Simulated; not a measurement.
Am34+, configuration [Kr] 4d10 4f14 5s1.

Calculated with a radial shooting solver on a logarithmic mesh with Libxc functionals: Dirac Kohn-Sham, PBE, spin-unpolarised, spherical densities, point nucleus.

Energy parts (hartree):
| part | energy |
|---|---|
| total | -29970.1713 |
| kinetic | 37591.2198 |
| electron-nucleus | -75687.5974 |
| Hartree | 8593.2568 |
| exchange-correlation | -467.0506 |

Orbitals (lengths in bohr, moments of r in powers of bohr; r(max) is where P^2 peaks; r(90%) holds 90 % of the orbital's charge):
\begin{tabular}{lrrrrrrr}
orbital & occ. & eigenvalue (hartree) & <1/r> & r(max) & <r^4> & r(90%) & small-component weight \\ \hline
1s1/2 & 2 & -4646.148 & 130.7 & 0.007638 & 1.641e-07 & 0.0241 & 1.38e-01 \\
2s1/2 & 2 & -910.1098 & 33.27 & 0.04614 & 0.00002188 & 0.0852 & 3.27e-02 \\
2p1/2 & 2 & -879.6894 & 33.11 & 0.03264 & 0.00001241 & 0.0736 & 3.28e-02 \\
2p3/2 & 4 & -714.1738 & 23.66 & 0.04197 & 0.00002477 & 0.0877 & 2.73e-02 \\
3s1/2 & 2 & -260.2718 & 12.07 & 0.1304 & 0.0007728 & 0.207 & 1.13e-02 \\
3p1/2 & 2 & -246.5254 & 11.95 & 0.1204 & 0.0006516 & 0.199 & 1.13e-02 \\
3p3/2 & 4 & -207.9098 & 9.441 & 0.1389 & 0.001075 & 0.225 & 9.65e-03 \\
3d3/2 & 4 & -186.6077 & 9.346 & 0.1064 & 0.0006722 & 0.201 & 9.54e-03 \\
3d5/2 & 6 & -178.9021 & 8.858 & 0.1113 & 0.0007742 & 0.208 & 9.15e-03 \\
4s1/2 & 2 & -94.46070 & 5.223 & 0.2885 & 0.01483 & 0.430 & 4.23e-03 \\
4p1/2 & 2 & -88.19725 & 5.109 & 0.2840 & 0.01487 & 0.431 & 4.13e-03 \\
4p3/2 & 4 & -77.70036 & 4.258 & 0.3185 & 0.02282 & 0.480 & 3.54e-03 \\
4d3/2 & 4 & -67.85839 & 4.095 & 0.3049 & 0.02267 & 0.481 & 3.34e-03 \\
4d5/2 & 6 & -65.91057 & 3.928 & 0.3145 & 0.02535 & 0.495 & 3.20e-03 \\
4f5/2 & 6 & -53.00562 & 3.702 & 0.2631 & 0.02264 & 0.484 & 2.88e-03 \\
4f7/2 & 8 & -52.46427 & 3.639 & 0.2672 & 0.02379 & 0.490 & 2.83e-03 \\
5s1/2 & 1 & -46.25658 & 2.596 & 0.5675 & 0.1794 & 0.797 & 1.75e-03 \\
\end{tabular}

The highest occupied level is 5s1/2 at -1258.7 eV. For comparison, the ionisation energy in NIST's Atomic Spectra Database is 1280 eV (theoretical). In exact Kohn-Sham theory the highest level is minus the ionisation energy; the functional's error, spin-orbit coupling or QED terms that a run lacks, the filling of open shells and the uncertainty of a tabulated value can all part the two. The density falls to 0.001 e/bohr^3 at r = 1.19 bohr. Summed over all electrons, <r^2> = 4.619 bohr^2, which gives a Langevin (diamagnetic) susceptibility term of -3.66 x 10^-6 cm^3/mol.

Beside tabulated values, note that spin-unpolarised runs miss the spin-polarisation part of the exchange energy of open shells.

Cost: the calculation behind this took 0.14 s of wall time on one thread (processor not recorded).
